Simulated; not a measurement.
All-electron atom: Mc in [Rn] 5f14 6d10 7s2 7p3 (a chosen configuration; the ground configuration is not known).

All-electron calculation, scalar-relativistic Kohn-Sham, PBEsol, spin-polarised, spherical densities, point nucleus; open shells are filled with parallel spins first (spin-orbit coupling, left out, can overturn this in heavy ions). Program: a radial shooting solver on a logarithmic mesh with Libxc functionals.

Energy parts (hartree):
| part | energy |
|---|---|
| total | -50646.2676 |
| kinetic | 70708.7264 |
| electron-nucleus | -138411.4191 |
| Hartree | 17767.3469 |
| exchange-correlation | -710.9218 |

Orbitals (lengths in bohr, moments of r in powers of bohr; <r^-3> diverges for s and p1/2):
orbital  occ.  eigenvalue (hartree)      <r^2>   <1/r>  <r^-3>
1s up       1             -7685.435  0.0001247   209.4       -
1s down     1             -7685.434  0.0001247   209.4       -
2s up       1             -1587.909   0.001811   49.08       -
2s down     1             -1587.909   0.001811   49.08       -
2p up       3             -1154.028   0.001990   32.55  132900
2p down     3             -1154.027   0.001990   32.55  132900
3s up       1             -428.1389    0.01192   17.16       -
3s down     1             -428.1384    0.01192   17.16       -
3p up       3             -313.1955    0.01491   12.76   35410
3p down     3             -313.1951    0.01491   12.76   35410
3d up       5             -250.1855    0.01282   11.41    2961
3d down     5             -250.1852    0.01282   11.41    2961
4s up       1             -124.1358    0.05331   7.432       -
4s down     1             -124.1352    0.05331   7.432       -
4p up       3             -87.13894    0.06982   5.819   10410
4p down     3             -87.13834    0.06982   5.819   10410
4d up       5             -63.20523    0.07545   5.187   823.3
4d down     5             -63.20462    0.07545   5.187   823.3
4f up       7             -41.48921    0.06770   4.817   193.3
4f down     7             -41.48862    0.06770   4.817   193.3
5s up       1             -33.27196     0.2035   3.519       -
5s down     1             -33.27088     0.2035   3.519       -
5p up       3             -20.90241     0.2811   2.797    3040
5p down     3             -20.90139     0.2810   2.797    3040
5d up       5             -12.09005     0.3580   2.393   214.5
5d down     5             -12.08875     0.3580   2.393   214.5
6s up       1              -6.58819     0.8146   1.624       -
6s down     1              -6.58539     0.8147   1.624       -
5f up       7              -4.09438     0.4980   1.972   38.15
5f down     7              -4.09262     0.4979   1.972   38.15
6p up       3              -3.14386      1.298   1.229   654.6
6p down     3              -3.14145      1.295   1.230   654.9
6d up       5              -0.79291      2.508  0.8764   29.43
6d down     5              -0.78046      2.440  0.8853   30.06
7s up       1              -0.70582      4.731  0.6271       -
7s down     1              -0.66654      4.564  0.6404       -
7p up       3              -0.17659      11.95  0.3868   52.78
7p down     0              -0.11094      12.28  0.3876   54.46

The highest occupied level is 7p up at -4.805 eV. Spin moment in Bohr magnetons: 3. The density falls to 0.001 e/bohr^3 at r = 4.88 bohr. Summed over all electrons, <r^2> = 94.41 bohr^2, which gives a Langevin (diamagnetic) susceptibility term of -74.8 x 10^-6 cm^3/mol.

Timing: the calculation behind this took 0.6 s of wall time on one thread (processor not recorded).
